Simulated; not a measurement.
Neutral protactinium, 91 electrons, occupied as [Rn] 5f3 7s2 (not the ground configuration).

All-electron calculation, scalar-relativistic Kohn-Sham, PBE, spin-polarised, spherical densities, finite nucleus; open shells are filled with parallel spins first (spin-orbit coupling, left out, can overturn this in heavy ions); Fermi nuclear charge, rms radius 5.6995 fm. Program: a radial shooting solver on a logarithmic mesh with Libxc functionals.

Energy parts (hartree):
total: -27190.5948
kinetic: 31795.0734
electron-nucleus: -68680.1042
Hartree: 10157.1419
exchange-correlation: -462.7059

Orbitals (lengths in bohr, moments of r in powers of bohr; r(max) is where P^2 peaks; r(90%) holds 90 % of the orbital's charge):
| orbital | occ. | eigenvalue (hartree) | r(max) | r(90%) | <r^4> |
|---|---|---|---|---|---|
| 1s up | 1 | -4148.447 | 0.008291 | 0.0257 | 2.077e-07 |
| 1s down | 1 | -4148.447 | 0.008291 | 0.0257 | 2.077e-07 |
| 2s up | 1 | -772.3948 | 0.04913 | 0.0910 | 0.00002860 |
| 2s down | 1 | -772.3948 | 0.04913 | 0.0910 | 0.00002860 |
| 2p up | 3 | -644.5062 | 0.04184 | 0.0885 | 0.00002573 |
| 2p down | 3 | -644.5061 | 0.04184 | 0.0885 | 0.00002573 |
| 3s up | 1 | -194.1648 | 0.1390 | 0.221 | 0.001010 |
| 3s down | 1 | -194.1577 | 0.1390 | 0.221 | 0.001010 |
| 3p up | 3 | -158.5385 | 0.1414 | 0.231 | 0.001194 |
| 3p down | 3 | -158.5311 | 0.1414 | 0.231 | 0.001194 |
| 3d up | 5 | -126.9944 | 0.1156 | 0.217 | 0.0009209 |
| 3d down | 5 | -126.9888 | 0.1155 | 0.217 | 0.0009208 |
| 4s up | 1 | -48.99409 | 0.3097 | 0.466 | 0.02055 |
| 4s down | 1 | -48.98933 | 0.3097 | 0.466 | 0.02056 |
| 4p up | 3 | -37.34353 | 0.3304 | 0.506 | 0.02840 |
| 4p down | 3 | -37.33961 | 0.3304 | 0.506 | 0.02840 |
| 4d up | 5 | -25.40331 | 0.3337 | 0.539 | 0.03592 |
| 4d down | 5 | -25.39911 | 0.3337 | 0.539 | 0.03590 |
| 4f up | 7 | -12.68225 | 0.2908 | 0.562 | 0.04258 |
| 4f down | 7 | -12.67544 | 0.2908 | 0.562 | 0.04251 |
| 5s up | 1 | -10.68197 | 0.6467 | 0.964 | 0.3812 |
| 5s down | 1 | -10.65770 | 0.6463 | 0.963 | 0.3792 |
| 5p up | 3 | -7.11468 | 0.7184 | 1.10 | 0.6312 |
| 5p down | 3 | -7.08092 | 0.7177 | 1.09 | 0.6268 |
| 5d up | 5 | -3.31204 | 0.8165 | 1.33 | 1.350 |
| 5d down | 5 | -3.26658 | 0.8149 | 1.32 | 1.338 |
| 5f up | 3 | -0.02236 | 1.133 | 3.13 | 90.77 |
| 6s up | 1 | -1.61165 | 1.391 | 2.16 | 9.662 |
| 6s down | 1 | -1.55505 | 1.392 | 2.17 | 9.833 |
| 6p up | 3 | -0.77662 | 1.667 | 2.73 | 24.55 |
| 6p down | 3 | -0.72940 | 1.673 | 2.77 | 25.73 |
| 7s up | 1 | -0.14442 | 3.645 | 6.24 | 655.3 |
| 7s down | 1 | -0.13159 | 3.738 | 6.45 | 743.6 |

The highest occupied level is 5f up at -0.608 eV. The density falls to 0.001 e/bohr^3 at r = 5.39 bohr. Summed over all electrons, <r^2> = 105.2 bohr^2, which gives a Langevin (diamagnetic) susceptibility term of -83.3 x 10^-6 cm^3/mol. The spin density at the nucleus is 0.55 e/bohr^3 (1s 0.05, 2s -0.44, 3s -4.25, 4s 4.21, 5s -20.64, 6s 10.97, 7s 10.64). Spin moment in Bohr magnetons: 3.

Run time: the calculation behind this took 0.44 s of wall time on one thread (processor not recorded).
